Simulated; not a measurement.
Input:

Input:
```yaml
crystal:
  periodic: [false, false, false]
  atoms:
    - {symbol: O, position_ang: [1.16286152, -0.20239142, -0.09139627]}
    - {symbol: Si, position_ang: [-0.46776482, 0.06932882, 0.03513133]}
    - {symbol: H, position_ang: [-1.07060418, -0.61167173, 1.20401702]}
    - {symbol: H, position_ang: [-1.20301448, -0.28673947, -1.20022050]}
    - {symbol: H, position_ang: [-0.48056609, 1.54693909, 0.23553510]}
basis:
  gaussian:
    orbitals: def2-TZVP
hamiltonian:
  xc: {name: r2SCAN}
magnetization: {spin_polarized: true, initial_magnetization: 1}
relax: {f_tol: 0.003, max_steps: 100}
```

**Question.** What final total energy does it print?

**Answer.** -366.43997 Eh (r2SCAN/def2-TZVP). The basis has 86 functions.

It need not be the lowest isomer of its formula.
